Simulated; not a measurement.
BeF2, triplet, geometry from GFN2-xTB (such geometries of metal compounds can be far from the true shape) (a higher spin typed on purpose: for a closed-shell molecule this is an excited state).

The program was given this input:
Input:
```yaml
crystal:
  periodic: [false, false, false]
  atoms:
    - {symbol: Be, position_ang: [-0.33931682, 0.41164761, -0.78551009]}
    - {symbol: F, position_ang: [1.03583286, -0.10883487, -0.24941508]}
    - {symbol: F, position_ang: [-0.88502539, -0.07411962, 0.59853068]}
basis:
  gaussian:
    orbitals: 6-31+G_.json
hamiltonian:
  xc: b3lyp
magnetization: {spin_polarized: true, initial_magnetization: 2}
```
The basis file holds 6-31+G* in the JSON format of the Basis Set Exchange.

Question: Give the total energy at the level B3LYP/6-31+G* in the program.

Answer: -214.3754 Eh

Question: Estimate the number of basis functions that B3LYP/6-31+G* returns for this input.

Answer: 57

Question: Predict the <S^2> from B3LYP/6-31+G*.

Answer: 2.006
